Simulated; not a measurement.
An input meant for Zr2Si2 (charge 0, singlet).

```yaml
crystal:
  periodic: [false, false, false]
  atoms:
    - {symbol: Zr, position_ang: [-0.045234, 1.488546, -0.638091]}
    - {symbol: Zr, position_ang: [0.081353, -1.307901, -0.952774]}
    - {symbol: Si, position_ang: [1.313638, -0.034165, 0.832046]}
    - {symbol: Si, position_ang: [-1.349747, -0.146479, 0.758819]}
basis:
  gaussian: {orbitals: def2-mTZVP}
total_charge: -3
magnetization: {spin_polarized: true, initial_magnetization: 1}
hamiltonian: {xc: {name: HSE06}, dispersion: d3bj, pseudopotentials: {relativity: none}}
scf: {omitted_lower_state_checks: [starts]}
output: {forces: true}
```

```sh
$ dft run in.yaml --threads 2 --pin off --events-out ev --progress --plain --max-ram 4352MiB
```

It prints (some lines left out):

```
Functional definition: HSE06
1140 factors; integrals over basis functions are off by at most 2.2e-4 eV
104 factors; integrals over basis functions are off by at most 3.7e-6 eV
mean field evaluation 1: about -18222.0791 eV, gradient 7.5e1 eV
mean field evaluation 2: about -18148.4681 eV, gradient 1.4e2 eV
mean field evaluation 4: about -18256.6656 eV, gradient 7.1e1 eV
mean field evaluation 8: about -18295.6273 eV, gradient 1.3e1 eV
mean field evaluation 16: about -18297.7653 eV, gradient 4.1e-2 eV
mean field evaluation 32: about -18297.8796 eV, gradient 8.6e-6 eV
a density is far from that of the atoms, so the factors are made again for it
1186 factors; integrals over basis functions are off by at most 2.1e-4 eV
124 factors; integrals over basis functions are off by at most 4.6e-7 eV
mean field -18297.87943339 eV, -672.4346664290 hartree, gradient 8.0e-6 eV, S^2 2.135797; 0 other end points of the search recorded, 0 dependent functions left out
reference -18297.87946217 eV, -672.4346674865 hartree; 28, 27 occupied and 82, 83 virtual orbitals, 1186 factors
Total energy: -18298.11631429 eV, -672.4433716415 hartree
Atom 0 at    -0.045234     1.488546    -0.638091 Å, force    -0.022726     0.891913    -0.539453 eV/Å
Atom 1 at     0.081353    -1.307901    -0.952774 Å, force     0.039136    -0.597234    -0.506942 eV/Å
Atom 2 at     1.313638    -0.034165     0.832046 Å, force     0.456165    -0.127728     0.535924 eV/Å
Atom 3 at    -1.349747    -0.146479     0.758819 Å, force    -0.472575    -0.166952     0.510470 eV/Å
Dipole moment:    -0.010589    -0.128244     0.581779 e Å
Checks for a lower state left out: starts
```

In this input the charge is far from what the species holds (-3 typed, 0 meant). Self-consistency was reached. The result belongs to that input, not to the species as meant.

In the def2 sets Zr takes a core potential; there is no spin–orbit coupling. HSE06 is defined as in plane-wave codes, on full-range PBE exchange. A multiply charged anion in the gas phase is held together partly by the finite basis. The highest occupied level of an anion often lies above zero with these methods, and sets without diffuse functions describe the outer electron poorly. The charge -3 doublet is spin-contaminated (final ⟨S²⟩ up to 2.14, 0.75 for a pure state).

The calculation behind this (4 atoms in its input) took 55 s (wall time) on 2 threads of Arm Neoverse V1. The host was shared with other jobs. The program was a development build.
